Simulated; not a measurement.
All-electron atom: the fermium ion Fm68+ in [Ar] 3d10 4s2 4p2. Method: scalar-relativistic Kohn-Sham, BLYP, spin-polarised, spherical densities, finite nucleus; open shells are filled with parallel spins first (spin-orbit coupling, left out, can overturn this in heavy ions); Fermi nuclear charge, rms radius 5.89 fm (estimated from 0.836 A^(1/3) + 0.57 fm); computed with a radial shooting solver on a logarithmic mesh with Libxc functionals.

Normalised radial functions P(r) = r R(r), r in bohr:

r,3p up
0.001287,0.0444
0.001624,0.0638
0.002064,0.0924
0.002603,0.1319
0.003309,0.1896
0.004173,0.2676
0.005305,0.3786
0.00669,0.5228
0.008505,0.7169
0.01073,0.9500
0.01363,1.2295
0.0172,1.5091
0.02186,1.7489
0.02757,1.8409
0.03505,1.6655
0.0442,1.1215
0.05618,0.1356
0.07085,-1.0945
0.09007,-2.3025
0.1136,-2.9696
0.1444,-2.8497
0.1821,-2.0746
0.2315,-1.0885
0.292,-0.4060
0.3712,-0.0922
0.4681,-0.0126
0.595,-0.0008
0.7504,0.0000

3p up: eigenvalue -9853.8 eV, 1 radial node at r = 0.0577 bohr, <r> = 0.133 bohr, 90 % of the charge inside 0.199 bohr.

Run time: the calculation behind this took 0.25 s of wall time on one thread (processor not recorded).
